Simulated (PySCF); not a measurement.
Isomers of C7H12OSi.

All values: PBE0/pcSseg-1 (PySCF) at GFN2-xTB geometries, gas phase, one conformer each.

(1) Rank by LUMO energy, lowest first.
A. `[CH3:1]/[CH:2]=[C:3](\[SiH3:4])[CH:5]1[CH2:6][C:7](=[O:8])[CH2:9]1` with C2–C3–C5–C6 -27°, C3–C5–C6–C7 -130°, C5–C6–C7–O8 -168°, C6–C7–C9–C5 -10°, C3–C5–C9–C7 132°
B. `[CH2:1]=[CH:2][CH2:3][Si@@H:4]1[CH2:5][CH2:6][C@H:7]1[CH:8]=[O:9]` with C1–C2–C3–Si4 -106°, C2–C3–Si4–C5 -80°, C6–C7–C8–O9 16°, C3–Si4–C5–C6 -121°, Si4–C5–C6–C7 12°, C5–C6–C7–C8 -125°, C3–Si4–C7–C6 126°
C. `[CH:1]#[C:2][C@:3]([CH3:4])([CH:5]=[O:6])[CH2:7][CH2:8][SiH3:9]` with C2–C3–C5–O6 -144°, C2–C3–C7–C8 55°, C3–C7–C8–Si9 179°
D. `[CH2:1]=[CH:2][O:3]/[CH:4]=[CH:5]/[C:6](=[CH2:7])[SiH2:8][CH3:9]` with C1–C2–O3–C4 -179°, C2–O3–C4–C5 -179°, C4–C5–C6–C7 180°, C5–C6–Si8–C9 179°
E. `[CH:1]1=[CH:2][Si@:3]2([CH2:4][CH2:5]1)[CH2:6][CH2:7][O:8][CH2:9]2` with C1–C2–Si3–C4 6°, C2–Si3–C4–C5 -11°, Si3–C4–C5–C1 13°, C2–Si3–C6–C7 -112°
F. `[CH:1](=[C:2]1[CH2:3][CH2:4]1)[C@H:5]1[CH2:6][O:7][CH2:8][SiH2:9]1` with C2–C1–C5–C6 132°, C1–C2–C3–C4 179°, C1–C5–C6–O7 159°, C5–C6–O7–C8 -53°, C6–O7–C8–Si9 41°

(2) Rank by HOMO energy, highest first.
A. `[CH2:1]=[CH:2][CH2:3][Si@@H:4]1[CH2:5][CH2:6][C@H:7]1[CH:8]=[O:9]` with C1–C2–C3–Si4 -106°, C2–C3–Si4–C5 -80°, C6–C7–C8–O9 16°, C3–Si4–C5–C6 -121°, Si4–C5–C6–C7 12°, C5–C6–C7–C8 -125°, C3–Si4–C7–C6 126°
B. `[CH2:1]=[CH:2][CH2:3][C:4](=[C:5]=[O:6])[SiH2:7][CH2:8][CH3:9]` with C1–C2–C3–C4 -118°, C2–C3–C4–C5 -105°, C3–C4–Si7–C8 -81°, C4–Si7–C8–C9 176°
C. `[CH2:1]=[C:2]([CH3:3])[C@@:4]1([C:5]([CH3:6])=[O:7])[CH2:8][SiH2:9]1` with C1–C2–C4–C5 90°, C2–C4–C5–C6 -15°
D. `[CH:1]#[C:2][C@:3]([CH3:4])([CH:5]=[O:6])[CH2:7][CH2:8][SiH3:9]` with C2–C3–C5–O6 -144°, C2–C3–C7–C8 55°, C3–C7–C8–Si9 179°
E. `[CH2:1]=[C:2]([CH3:3])[C@@H:4]1[CH2:5][C@@:6]1([SiH3:7])[CH:8]=[O:9]` with C1–C2–C4–C5 -26°, C5–C6–C8–O9 31°
F. `[CH2:1]=[CH:2][O:3]/[CH:4]=[CH:5]/[C:6](=[CH2:7])[SiH2:8][CH3:9]` with C1–C2–O3–C4 -179°, C2–O3–C4–C5 -179°, C4–C5–C6–C7 180°, C5–C6–Si8–C9 179°

(3) Rank by the highest IAO charge on any atom, lowest value first.
A. `[CH2:1]=[C:2]([CH3:3])[C@@:4]1([C:5]([CH3:6])=[O:7])[CH2:8][SiH2:9]1` with C1–C2–C4–C5 90°, C2–C4–C5–C6 -15°
B. `[CH3:1]/[CH:2]=[C:3](\[SiH3:4])[CH:5]1[CH2:6][C:7](=[O:8])[CH2:9]1` with C2–C3–C5–C6 -27°, C3–C5–C6–C7 -130°, C5–C6–C7–O8 -168°, C6–C7–C9–C5 -10°, C3–C5–C9–C7 132°
C. `[CH:1](=[C:2]1[CH2:3][CH2:4]1)[C@H:5]1[CH2:6][O:7][CH2:8][SiH2:9]1` with C2–C1–C5–C6 132°, C1–C2–C3–C4 179°, C1–C5–C6–O7 159°, C5–C6–O7–C8 -53°, C6–O7–C8–Si9 41°
D. `[CH:1]1=[CH:2][Si@:3]2([CH2:4][CH2:5]1)[CH2:6][CH2:7][O:8][CH2:9]2` with C1–C2–Si3–C4 6°, C2–Si3–C4–C5 -11°, Si3–C4–C5–C1 13°, C2–Si3–C6–C7 -112°
E. `[CH2:1]=[CH:2][CH2:3][Si@@H:4]1[CH2:5][CH2:6][C@H:7]1[CH:8]=[O:9]` with C1–C2–C3–Si4 -106°, C2–C3–Si4–C5 -80°, C6–C7–C8–O9 16°, C3–Si4–C5–C6 -121°, Si4–C5–C6–C7 12°, C5–C6–C7–C8 -125°, C3–Si4–C7–C6 126°
F. `[CH2:1]=[C:2]([CH3:3])[C@@H:4]1[CH2:5][C@@:6]1([SiH3:7])[CH:8]=[O:9]` with C1–C2–C4–C5 -26°, C5–C6–C8–O9 31°

## Answers

(1) C (-0.97 eV), D (-0.78 eV), A (-0.61 eV), B (-0.48 eV), E (-0.07 eV), F (0.23 eV).

(2) F (-6.08 eV), C (-6.57 eV), B (-6.71 eV), A (-7.02 eV), E (-7.26 eV), D (-7.50 eV).

(3) B (+0.565 e), F (+0.586 e), A (+0.672 e), C (+0.716 e), E (+0.917 e), D (+0.996 e).

All values together:

```
                         SMILES  μ (D)  HOMO (eV)  LUMO (eV)  lowest IAO charge (e)  highest IAO charge (e)  lowest Hirshfeld charge (e)  highest Hirshfeld charge (e)
        C#C[C@](C)(C=O)CC[SiH3]   2.50      -7.50      -0.97             -0.536 (C)             +0.605 (Si)                   -0.200 (O)                   +0.317 (Si)
   C=C(C)[C@@]1(C(C)=O)C[SiH2]1   2.78      -6.57      -0.74             -0.509 (C)             +0.672 (Si)                   -0.251 (O)                   +0.329 (Si)
           C1=C[Si@]2(CC1)CCOC2   1.96      -6.79      -0.07             -0.569 (C)             +0.996 (Si)                   -0.174 (C)                   +0.385 (Si)
      C(=C1CC1)[C@H]1COC[SiH2]1   1.31      -6.64       0.23             -0.388 (O)             +0.716 (Si)                   -0.151 (O)                   +0.338 (Si)
           CCC1=C(CC=O)C[SiH2]1   2.78      -7.03      -0.92             -0.534 (C)             +0.728 (Si)                   -0.226 (O)                   +0.338 (Si)
          C=CO/C=C/C(=C)[SiH2]C   1.09      -6.08      -0.78             -0.710 (C)             +0.745 (Si)                   -0.209 (C)                   +0.333 (Si)
        C=CC[Si@@H]1CC[C@H]1C=O   3.59      -7.02      -0.48             -0.543 (C)             +0.917 (Si)                   -0.243 (O)                   +0.395 (Si)
C=C(C)[C@@H]1C[C@@]1([SiH3])C=O   2.51      -7.26      -0.98             -0.421 (C)             +0.586 (Si)                   -0.225 (O)                   +0.304 (Si)
            C=CCC(=C=O)[SiH2]CC   2.06      -6.71      -0.88             -0.534 (C)             +0.792 (Si)                   -0.171 (O)                   +0.343 (Si)
       C/C=C(\[SiH3])C1CC(=O)C1   3.21      -7.16      -0.61             -0.422 (C)             +0.565 (Si)                   -0.242 (O)                   +0.300 (Si)
```

Conformers: `[CH:1]#[C:2][C@:3]([CH3:4])([CH:5]=[O:6])[CH2:7][CH2:8][SiH3:9]` with C2–C3–C5–O6 -144°, C2–C3–C7–C8 55°, C3–C7–C8–Si9 179°; `[CH2:1]=[C:2]([CH3:3])[C@@:4]1([C:5]([CH3:6])=[O:7])[CH2:8][SiH2:9]1` with C1–C2–C4–C5 90°, C2–C4–C5–C6 -15°; `[CH:1]1=[CH:2][Si@:3]2([CH2:4][CH2:5]1)[CH2:6][CH2:7][O:8][CH2:9]2` with C1–C2–Si3–C4 6°, C2–Si3–C4–C5 -11°, Si3–C4–C5–C1 13°, C2–Si3–C6–C7 -112°; `[CH:1](=[C:2]1[CH2:3][CH2:4]1)[C@H:5]1[CH2:6][O:7][CH2:8][SiH2:9]1` with C2–C1–C5–C6 132°, C1–C2–C3–C4 179°, C1–C5–C6–O7 159°, C5–C6–O7–C8 -53°, C6–O7–C8–Si9 41°; `[CH3:1][CH2:2][C:3]1=[C:4]([CH2:5][CH:6]=[O:7])[CH2:8][SiH2:9]1` with C1–C2–C3–C4 -116°, C3–C4–C5–C6 87°, C4–C5–C6–O7 106°; `[CH2:1]=[CH:2][O:3]/[CH:4]=[CH:5]/[C:6](=[CH2:7])[SiH2:8][CH3:9]` with C1–C2–O3–C4 -179°, C2–O3–C4–C5 -179°, C4–C5–C6–C7 180°, C5–C6–Si8–C9 179°; `[CH2:1]=[CH:2][CH2:3][Si@@H:4]1[CH2:5][CH2:6][C@H:7]1[CH:8]=[O:9]` with C1–C2–C3–Si4 -106°, C2–C3–Si4–C5 -80°, C6–C7–C8–O9 16°, C3–Si4–C5–C6 -121°, Si4–C5–C6–C7 12°, C5–C6–C7–C8 -125°, C3–Si4–C7–C6 126°; `[CH2:1]=[C:2]([CH3:3])[C@@H:4]1[CH2:5][C@@:6]1([SiH3:7])[CH:8]=[O:9]` with C1–C2–C4–C5 -26°, C5–C6–C8–O9 31°; `[CH2:1]=[CH:2][CH2:3][C:4](=[C:5]=[O:6])[SiH2:7][CH2:8][CH3:9]` with C1–C2–C3–C4 -118°, C2–C3–C4–C5 -105°, C3–C4–Si7–C8 -81°, C4–Si7–C8–C9 176°; `[CH3:1]/[CH:2]=[C:3](\[SiH3:4])[CH:5]1[CH2:6][C:7](=[O:8])[CH2:9]1` with C2–C3–C5–C6 -27°, C3–C5–C6–C7 -130°, C5–C6–C7–O8 -168°, C6–C7–C9–C5 -10°, C3–C5–C9–C7 132°.

Cost: 10 timed runs behind this (PBE0/pcSseg-1 NMR shielding; inputs of 21 atoms) needed 48 s to 1.7 min of wall time each (median 82 s), on one thread of various Arm Neoverse processors. The hosts were shared with other jobs.
